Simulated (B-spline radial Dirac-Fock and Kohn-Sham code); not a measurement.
Photoabsorption cross section of Ac⁺ by shell

System: the Ac⁺ ion, configuration [Rn] 5f2 (an excited configuration).

These are calculated numbers from a B-spline atomic structure program; the model is a relativistic central-field model (Hartree-Slater potential of the initial state, Latter tail, multipole expansion of the photon field, Dirac-Fock thresholds).

Computed thresholds (eV): K 106757.8, L1 19857.7, L2 19087.6, L3 15875.7, M1 5014.2, M2 4667.6, M3 3927.4, M4 3376.6, M5 3226.1, N1 1280.9, N2 1126.0, N3 934.8, N4 685.7, N5 650.3, N6 321.6, N7 313.0, O1 283.6, O2 223.3, O3 181.1, O4 90.45, O5 84.32, O6 3.49, O7 3.36, P1 48.55, P2 30.68, P3 24.24.

| photon energy (eV) | total (b) | K (%) | L (%) | M (%) | N (%) | O (%) | P (%) |
| --- | --- | --- | --- | --- | --- | --- | --- |
| 21.22 | 4.162e+06 | – | – | – | – | 100.0 | – |
| 37.2 | 1.062e+07 | – | – | – | – | 31.2 | 68.8 |
| 100 | 1.319e+07 | – | – | – | – | 96.8 | 3.2 |
| 147 | 2.097e+06 | – | – | – | – | 90.9 | 9.1 |
| 200 | 925000 | – | – | – | – | 87.5 | 12.5 |
| 729 | 3.787e+06 | – | – | – | 91.6 | 7.8 | 0.5 |
| 1253.6 | 1.629e+06 | – | – | – | 90.3 | 9.1 | 0.6 |
| 1460 | 1.233e+06 | – | – | – | 89.9 | 9.5 | 0.6 |
| 2540 | 380100 | – | – | – | 87.3 | 11.9 | 0.8 |
| 6000 | 218200 | – | – | 76.7 | 19.5 | 3.5 | 0.3 |
| 9251.7 | 73790 | – | – | 76.3 | 19.5 | 3.8 | 0.4 |
| 20600 | 36020 | – | 74.2 | 19.5 | 5.0 | 1.1 | 0.1 |
| 62700 | 1933 | – | 75.6 | 18.3 | 4.8 | 1.1 | 0.2 |
| 80000 | 999.1 | – | 75.6 | 18.3 | 4.8 | 1.1 | 0.2 |
| 130000 | 1198 | 77.8 | 16.8 | 4.0 | 1.1 | 0.3 | 0.0 |
| 150000 | 828.8 | 78.2 | 16.5 | 4.0 | 1.0 | 0.2 | 0.0 |

Task: With what power of the photon energy does the total fall between 130000 and 150000 eV?

Result: As E^-2.58. The non-relativistic Born limit for an s electron far above threshold is E^-3.5; near threshold and at relativistic energies the fall is slower.
